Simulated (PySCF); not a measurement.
```xyz
10

C     -1.5846    -0.1233     0.0800
C     -0.1886     0.3070     0.3767
C      0.9267    -0.1006    -0.2574
Si     2.5694     0.5801     0.3133
H     -2.0385    -0.5820     0.9640
H     -1.6244    -0.8347    -0.7443
H     -2.2069     0.7421    -0.1687
H     -0.0842     1.0221     1.1930
H      0.8062    -0.8140    -1.0706
H      3.4247    -0.1968    -0.6861
```

Charge 0, multiplicity 1.

Question: Give the Mulliken and meta-Löwdin atomic charges from B3LYP-D3(BJ)/def2-TZVP (PySCF).

Answer: 
```tsv
atom	Mulliken (e)	meta-Löwdin (e)
C1	-0.31	-0.33
C2	-0.05	-0.01
C3	-0.25	-0.36
Si4	0.09	0.23
H5	0.12	0.13
H6	0.11	0.12
H7	0.12	0.13
H8	0.12	0.11
H9	0.11	0.11
H10	-0.08	-0.12
```
